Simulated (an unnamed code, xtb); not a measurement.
**Isomers of C5H8N2S in order of energy**

12 gas-phase structures of C5H8N2S, from a drawn sample of its isomers (lower ones may exist). Each was relaxed with GFN2-xTB; where two conformers were screened, the lower at r2SCAN-D4/def2-SVP is listed:

A. `CSc1n[nH]cc1C`, a singlet
B. `CSc1cc(C)n[nH]1`, a singlet
C. `CCCc1ncsn1`, a singlet
D. `CSCn1cccn1`, a singlet
E. `CCc1nnsc1C`, a singlet
F. `CCc1nc(C)ns1`, a singlet
G. `CSc1cnc(C)[nH]1`, a singlet
H. `Cc1sncc1CN`, a singlet
I. `CSCc1cc[nH]n1`, a singlet
J. `CCNc1cnsc1`, a singlet
K. `CCSc1cnc[nH]1`, a singlet
L. `CCc1nsc(C)n1`, a singlet

Task: Make a reasoned guess at their ranking by r2SCAN-D4/def2-SVP single-point energy.

Result: Calculated order at r2SCAN-D4/def2-SVP: F (0.0), L (0.4), G (12.0), C (27.5), K (31.8), A (54.8), B (61.4), H (66.6), I (68.6), J (74.3), D (87.1), E (101.3) kJ/mol. Less than 1 kcal/mol parts F and L; H and I, so the order within those pairs means little.

Energies above the lowest of each column, in kJ/mol; the last columns are at PBE0-D3(BJ)/def2-SVP geometries and were run for some of them only (a dash: not run or not comparable):

```tsv
structure	GFN2-xTB	HF/STO-3G	r2SCAN-D4/def2-SVP	PBE0-D3(BJ)/def2-SVP	CCSD(T)/def2-SVP + ΔMP2/def2-TZVPP
F	0.0	2.5	0.0	0.0	0.0
L	1.8	0.0	0.4	1.6	1.1
G	26.7	25.1	12.0	6.5	35.4
C	27.1	20.8	27.5	27.8	21.2
K	45.2	53.2	31.8	14.0	40.3
A	81.3	61.2	54.8	50.0	–
B	84.5	61.6	61.4	–	–
H	97.3	93.8	66.6	–	–
I	97.4	93.8	68.6	–	–
J	75.0	103.8	74.3	–	–
D	87.3	97.2	87.1	–	–
E	89.1	77.1	101.3	–	–
```

CCSD(T)/def2-SVP + ΔMP2/def2-TZVPP has F and L within 1 kcal/mol of each other at the bottom, and every level picks one of them. CCSD(T)/def2-SVP + ΔMP2/def2-TZVPP orders those it was run on as F (0.0), L (1.1), C (21.2), G (35.4), K (40.3) kJ/mol. Less than 1 kcal/mol parts F and L, so the order within that pair means little. Flexible structures stand in one conformer each, not always the lowest. Frequencies (GFN2-xTB) were run for C, F, G, K, L alone. The ΔMP2 step shifts differences by up to 14.8 kJ/mol, which makes them less sure. ΔMP2 is the change of the MP2 energy from the smaller to the larger basis.

Over these structures GFN2-xTB departs from r2SCAN-D4/def2-SVP by 12.3 kJ/mol on average once a common shift is removed. The r2SCAN-D4/def2-SVP energy: about 2.7 s on a shared host (unnamed code).

Hardware for the timed runs behind this: 4 threads of Arm Neoverse V1. The machines were shared, and the unnamed code was a development build.
